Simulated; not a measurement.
Species: tert-butylsilane, C₄H₁₂Si, charge 0, multiplicity 1. 
Coordinates optimised at B3LYP-D3(BJ)/def2-TZVP:
```
C
C 1 1.5358
H 2 1.0923 1 111.73
H 2 1.0923 3 107.92 1 123.22
H 2 1.0951 3 107.55 4 115.76
C 1 1.5358 2 109.63 3 -59.29
H 6 1.0923 1 111.73 2 59.29
H 6 1.0923 7 107.92 1 -123.22
H 6 1.0951 7 107.55 8 -115.76
C 1 1.5358 2 109.63 3 -179.68
H 10 1.0923 1 111.73 2 -59.29
H 10 1.0923 11 107.92 1 123.22
H 10 1.0951 11 107.55 12 115.76
Si 1 1.8968 2 109.31 3 60.51
H 14 1.4846 1 110.36 2 -60.00
H 14 1.4846 15 108.57 1 121.07
H 14 1.4846 15 108.57 16 117.85
```
Charge 0, spin multiplicity 1.

Computed values are from the program. Valence correlation only, unless marked. UHF or UKS for open shells. No spin-orbit coupling. No relativistic terms. CBS(X,Y): correlation extrapolated as X^-3; Hartree-Fock from the larger set.

```
Quantity                                                                Result
---------------------  -------------------------------------------------------
atomisation energy De  1508.8 kcal/mol at CCSD(T)/CBS(cc-pV(T+d)Z,cc-pV(Q+d)Z)
total energy              -448.5013 Eh at CCSD(T)/CBS(cc-pV(T+d)Z,cc-pV(Q+d)Z)
dipole moment                                0.77 D at CCSD(T)/aug-cc-pV(D+d)Z
T1 diagnostic                                        0.010 at CCSD/cc-pV(Q+d)Z
```
